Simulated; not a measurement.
Computed with an electronic-structure code on PBE0-D4/def2-TZVP structures; ΔE is electronic, products minus reactants. CBS: MP2 limit from def2 TZ/QZ plus the TZ coupled-cluster correction, frozen cores. This one scheme is used for every species. Functionals use def2-TZVPP. B3LYP here is the variant with VWN-RPA as its local correlation; programs differ in this. Elements past krypton have def2 core potentials. For Sn outer-core shells are correlated without core-valence functions, which leaves a few kJ/mol of doubt a bond.

Reaction (cleavage of the Sn–B bond): `C[B](F)[SnH3]` + NH₃ → `[NH2][SnH3]` + `CBF`

Task: Is it downhill or uphill in electronic energy at CCSD(T)/CBS, and by how much? (Estimate.)

Result: Computed: Nearly level: ΔE = -0.02 eV.

Task: What do these levels give: PBE-D4, r2SCAN-D4, B3LYP-D4, ωB97X-V, ωB97M-V, PBE, r2SCAN, SCS-MP2/def2-TZVPP, HF/def2-QZVPP, SCS-MP2/def2-QZVPP, HF/CBS(def2), CCSD/CBS(def2)? (Best estimate.)

Result: the program gave: PBE-D4 0.08, r2SCAN-D4 0.01, B3LYP-D4 -0.02, ωB97X-V -0.04, ωB97M-V -0.02, PBE 0.06, r2SCAN 0.00, SCS-MP2/def2-TZVPP -0.11, HF/def2-QZVPP -0.20, SCS-MP2/def2-QZVPP -0.10, HF/CBS(def2) -0.20, CCSD/CBS(def2) -0.03 eV.

Largest T1 diagnostic among the species: 0.014.

In def2-TZVPP, CCSD(T) changes the Hartree–Fock value by +0.16 eV (the triples alone add +0.01 eV) and MP2 changes it by +0.13 eV. The D4 term adds +0.04 eV with B3LYP and +0.02 eV with PBE0; it sums over pairs of atoms, weighted by their polarisabilities, and B3LYP, whose exchange is more repulsive, gets the larger term.

Wall-clock times of runs on species here (4 to 10 atoms): PBE-D4/def2-TZVPP single point (4 runs), 1.1 to 2.7 s each on 2 to 4 threads; wB97X-V/def2-TZVPP single point (4 runs), 1.9 to 6.5 s each on 2 to 4 threads; MP2/def2-QZVPP single point (2 runs), 9.5 to 13 s each on 2 to 4 threads; PBE0-D4/def2-TZVP vibrational analysis (3 runs), 7.5 to 56 s each on 2 threads. They ran on AMD EPYC 7R13 or Arm Neoverse V2 (where recorded). Some hosts were shared with other jobs. The program was a development build.
